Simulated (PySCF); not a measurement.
Intended: boron atom (B), doublet, SCAN/3-21G (PySCF).

Input for PySCF:
```python
from pyscf import gto, scf, dft

mol = gto.M(
    atom='''
B     0.00000000    0.00000000    0.00000000
''',
    basis='3-21g',
    spin=1,
    verbose=4,
    charge=1,
)

mf = dft.UKS(mol)
mf.xc = 'scan'
mf.kernel()
```

Output, abridged:

```
Traceback (most recent call last):
  File "input.py", line 3, in <module>
  File "site-packages/pyscf/gto/mole.py", line 119, in M
  File "site-packages/pyscf/gto/mole.py", line 2604, in build
  File "site-packages/pyscf/gto/mole.py", line 2392, in nelec
RuntimeError: Electron number 4 and spin 1 are not consistent
Note mol.spin = 2S = Nalpha - Nbeta, not 2S+1
```

Q: Why isn't this the intended calculation, and what should change?

A: The charge was typed as 1. The program stops before any SCF cycle: `RuntimeError: Electron number 4 and spin 1 are not consistent`. Mend: charge=0.
```diff
     spin=1,
-    charge=1,
 )
```
The mended run converges to -24.49599 Eh.
